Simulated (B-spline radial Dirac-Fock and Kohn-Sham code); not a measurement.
**How the binding energies of At³⁰⁺ add up**

System: astatine as At³⁰⁺, [Kr] 4d10 4f9; nuclear rms radius 5.5391 fm (A = 210).

Model: Dirac-Fock ΔSCF + Breit + QED. Program: a radial B-spline solver. Electron correlation is not included. Energies are counted from the vacuum level.

All terms are in eV, carry their sign (relaxation lowers the binding energy) and add up to the binding energy; ⟨r⟩ is the mean radius of the orbital in the initial state.

```csv
subshell,−ε (Koopmans),relaxation,Breit,QED,binding energy,⟨r⟩ (bohr)
1s,97373.6,-79.07,-365.06,-193.71,96735.8,0.015
2s,18610.1,-40.59,-43.89,-30.53,18495.1,0.064
2p1/2,17905.4,-45.72,-72.37,-1.37,17785.9,0.052
2p3/2,15300.7,-41.12,-41.11,-3.66,15214.9,0.061
3s,5342.4,-16.82,-8.75,-7.23,5309.6,0.165
3p1/2,5025.8,-18.04,-14.60,-0.55,4992.6,0.156
3p3/2,4428.6,-15.87,-7.85,-0.98,4403.9,0.172
3d3/2,3920.6,-18.79,-6.63,0.49,3895.6,0.149
3d5/2,3796.0,-18.02,-4.45,0.17,3773.7,0.154
4s,1977.9,-3.51,-2.31,-1.98,1970.1,0.355
4p1/2,1836.9,-3.62,-3.76,-0.14,1829.4,0.353
4p3/2,1675.4,-2.91,-1.92,-0.26,1670.3,0.383
4d3/2,1446.0,-3.13,-1.44,0.12,1441.6,0.378
4d5/2,1414.5,-2.90,-0.89,0.04,1410.8,0.387
4f,1124.5,-3.36,-0.15,0.08,1121.1,0.373
```

For the deepest level, K (1s), the Breit terms make up -0.377 % of the binding energy, QED -0.200 % and orbital relaxation -0.082 %.

Spin-orbit splittings: 2p 2571.1 eV, 3p 588.7 eV, 3d 121.9 eV, 4p 159.1 eV, 4d 30.81 eV.

Going to the tabulated ground configuration of the next ion removes an electron from N6,7 (4f), computed at 1121.1 eV. NIST lists 1120 ± 60 eV as the ionisation energy of this species (theoretical), -1.06 eV from the computed value, within the stated uncertainty.
